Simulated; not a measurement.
A set of 12 reactions (ligand exchange), with CCSD(T)/CBS values in kJ/mol:

| reaction | ΔE |
| --- | --- |
| `F[SiH2][GeH3]` + `C[SeH]` → `C[Se][GeH3]` + `F[SiH3]` | -48.1 |
| `CB1O[SiH2]1` + HCl → `ClB1O[SiH2]1` + CH₄ | -74.2 |
| `C=[CH][AlH2]` + `BS` → `B[S][AlH2]` + `C=C` | -97.7 |
| `OC[SiH](F)CF` + H–F → `FC[SiH](F)F` + CH₃OH | -160.6 |
| `BSC(O)OC` + `N[SiH2]CO` → `BN[SiH2]CO` + `COC(O)S` | -23.8 |
| `S[SiH2][SeH]` + `OCS` → `OCS[SiH2]S` + H₂Se | -11.8 |
| `[F][Al]([F])[O][SiH3]` + `CCCO` → `CCCO[SiH3]` + `[OH][Al]([F])[F]` | 18.5 |
| `[OH][Hf]([Cl])([Cl])[I]` + H₂Se → `[OH][Hf]([Cl])([Cl])[SeH]` + HI | 51.2 |
| `COB([SiH3])Cl` + `CCO` → `CCO[SiH3]` + `COBCl` | -103.3 |
| `O[Si](F)(Cl)[TeH]` + HBr → `O[Si](F)(Cl)Br` + H₂Te | -35.8 |
| `C[SiH](S)[SiH2][AlH2]` + HCl → `C[SiH](S)Cl` + `[AlH2][SiH3]` | -49.5 |
| `[F][GeH2][SiH3]` + `C=C[SiH](C)O` → `C=C[SiH](C)O[SiH3]` + `[F][GeH3]` | -94.5 |

Computed with an electronic-structure code on PBE0-D4/def2-TZVP structures; ΔE is electronic, products minus reactants. CCSD(T)/CBS adds triple-zeta CCSD(T) − MP2 to the extrapolated MP2 energy (def2 sets, frozen cores). This one scheme is used for every species. Functionals use def2-TZVPP. B3LYP here is the variant with VWN-RPA as its local correlation; programs differ in this. def2 core potentials past Kr. For Br, Ge, Hf, I, Se, Te outer-core shells are correlated without core-valence functions, which leaves a few kJ/mol of doubt a bond. Scalar relativity is left out up to krypton. Each species was taken in one conformer, which may not be the lowest. Close contacts that the SMILES don't draw, and that count in the energies: Al···S 2.52 Å in `C[SiH](S)[SiH2][AlH2]`.

Problem. Give the mean, mean absolute and largest difference (level minus CCSD(T)/CBS, kJ/mol) for: PBE-D4, r2SCAN-D4, PBE0-D4, B3LYP-D4, PBE, PBE0, B3LYP, MP2/def2-TZVPP, SCS-MP2/def2-TZVPP, CCSD(T)/def2-TZVPP, SCS-MP2/def2-QZVPP, HF/CBS(def2), MP2/CBS(def2), CCSD/CBS(def2). (Estimate.)

Solution. The program gave:
```csv
level,mean,mean absolute,largest
PBE-D4,8.0,11.2,23.6
r2SCAN-D4,1.4,4.2,9.0
PBE0-D4,5.3,6.4,16.5
B3LYP-D4,-0.8,2.1,5.4
PBE,7.3,9.4,27.1
PBE0,4.6,5.0,17.6
B3LYP,-2.0,5.4,-18.1
MP2/def2-TZVPP,-2.7,3.5,-8.7
SCS-MP2/def2-TZVPP,-4.6,5.9,-11.8
CCSD(T)/def2-TZVPP,-0.4,1.5,3.7
SCS-MP2/def2-QZVPP,-4.6,5.9,-12.6
HF/CBS(def2),-12.8,18.6,-51.1
MP2/CBS(def2),-2.3,4.0,-8.9
CCSD/CBS(def2),-1.5,2.8,-8.3
```

The largest T1 diagnostic in the set is 0.015, for `CB1O[SiH2]1` (customary mark 0.02).

CCSD(T)/CBS is a level of theory with its own doubt, and the functionals carry their triple-zeta basis error, so these figures describe this set and don't rank the functionals.

Wall times of runs on species here (2 to 16 atoms): PBE-D4/def2-TZVPP single point (46 runs), 0.2 to 7 s each on 2 to 4 threads, plus one NVIDIA H100 GPU for 2 of the runs; r2SCAN-D4/def2-TZVPP single point (46 runs), 0.5 to 10 s each on 2 to 4 threads, plus one NVIDIA H100 GPU for 2 of the runs; PBE0-D4/def2-TZVP relaxation (46 runs), 0.65 s to 2.3 min each on 2 to 4 threads, plus one NVIDIA H100 GPU for 3 of the runs; PBE0-D4/def2-TZVP vibrational analysis (39 runs), 1.2 s to 7.6 min each on 2 to 4 threads, plus one NVIDIA H100 GPU for one of the runs. They ran on various AMD EPYC, Arm Neoverse and Intel Xeon processors (where recorded). Some hosts and some GPUs were shared, so the times are rough. The program was a development build.
